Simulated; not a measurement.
Q: Valence configurations of Cm+ (all share [Rn]). Calculated with a radial shooting solver on a logarithmic mesh with Libxc functionals: scalar-relativistic Kohn-Sham, PBE, spin-unpolarised, spherical densities, finite nucleus; Fermi nuclear charge, rms radius 5.8153 fm. Order these by energy: 5f6 6d1 7s2; 5f8 7p1; 5f8 7s1; 5f7 7s2; 5f7.5 7s1.5; 5f6 6d2 7s1; 5f5 6d2 7s2; 5f7.5 7s1 7p0.5; 5f6.5 7s2 7p0.5; 5f9.

A: From the lowest, in eV above it: 5f8 7s1 0.000; 5f7.5 7s1.5 0.642; 5f9 1.145; 5f7 7s2 2.223; 5f7.5 7s1 7p0.5 2.819; 5f8 7p1 4.081; 5f6.5 7s2 7p0.5 7.319; 5f6 6d1 7s2 9.598; 5f6 6d2 7s1 10.976; 5f5 6d2 7s2 19.927. NIST lists [Rn] 5f7 7s2 as the ground configuration; this level of theory puts 5f8 7s1 lower, by 2.223 eV. The energies are those of spherical spin-averaged densities, not of single terms.

Cost: 10 timed runs behind this needed 0.21 to 0.3 s of wall time each (median 0.27 s), on one thread (processor not recorded).
